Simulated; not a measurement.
`C=C(O)B[SiH3]` → B• + 2 C• + 7 H• + O• + Si•  (atomization)

Gas-phase electronic energies from the program, PBE0-D4/def2-TZVP geometries. CBS: MP2 limit from def2 TZ/QZ plus the TZ coupled-cluster correction, frozen cores. This one scheme is used for every species, atoms too. Functionals use def2-TZVPP. No spin–orbit coupling; open shells (•) take unrestricted orbitals. Spin–orbit coupling would lower the free atoms: a little for B, C, O, Si. Each species was taken in one conformer, which may not be the lowest.

`C=C(O)B[SiH3]`:

```xyz
12

C    -2.090   -0.624    0.787
C    -0.959   -0.502    0.067
O    -0.828   -1.260   -1.058
B     0.132    0.472    0.533
Si    1.873    0.748   -0.448
H    -2.215   -0.032    1.682
H    -2.887   -1.302    0.497
H     0.024   -1.068   -1.464
H    -0.078    1.094    1.532
H     1.983   -0.098   -1.678
H     3.029    0.405    0.426
H     2.017    2.167   -0.877
```

| species | PBE-D4 energy (Eh) |
| --- | --- |
| `C=C(O)B[SiH3]` | -469.64087 |
| B• | -24.61008 |
| C• | -37.79597 |
| H• | -0.49962 |
| O• | -75.00967 |
| Si• | -289.22289 |

Task: Work out ΔE.

Result: ΔE = 7 × (-0.49962) + 2 × (-37.79597) + (-24.61008) + (-75.00967) + (-289.22289) − (-469.64087) = 1.70895 Eh = +4486.8 kJ/mol. CCSD(T)/CBS gives +4388.2 kJ/mol.

Largest T1 diagnostic among the species: 0.014.

In def2-TZVPP, CCSD(T) changes the Hartree–Fock value by +1028.0 kJ/mol (the triples alone add +64.7 kJ/mol) and MP2 changes it by +1082.5 kJ/mol; breaking electron pairs costs correlation energy, which Hartree–Fock lacks. From PBE to PBE0 (25 % exact exchange), in def2-TZVPP and without D4, ΔE moves by −72.1 kJ/mol: exact exchange takes away binding that semilocal exchange gives to molecules. The D4 term adds +37.0 kJ/mol with B3LYP and +19.4 kJ/mol with PBE0; it sums over pairs of atoms, weighted by their polarisabilities, and B3LYP, whose exchange is more repulsive, gets the larger term.

B3LYP here is the variant with VWN-RPA as its local correlation; programs differ in this.

For atomizations the MP2-based limit and the directly extrapolated one differ by several kJ/mol either way, and by 10 to 25 for some Ge, Se and Sn compounds, so smaller differences from it don't rank the levels.

Wall-clock times of runs on species here (12 atoms): PBE-D4/def2-TZVPP single point, 2.8 s; PBE0-D4/def2-TZVPP single point, 2.8 s; PBE0-D4/def2-TZVP relaxation, 91 s; CCSD(T)/def2-TZVPP single point, 2.4 min. They ran on 4 threads of Arm Neoverse V1. The hosts were shared with other jobs. The program was a development build.
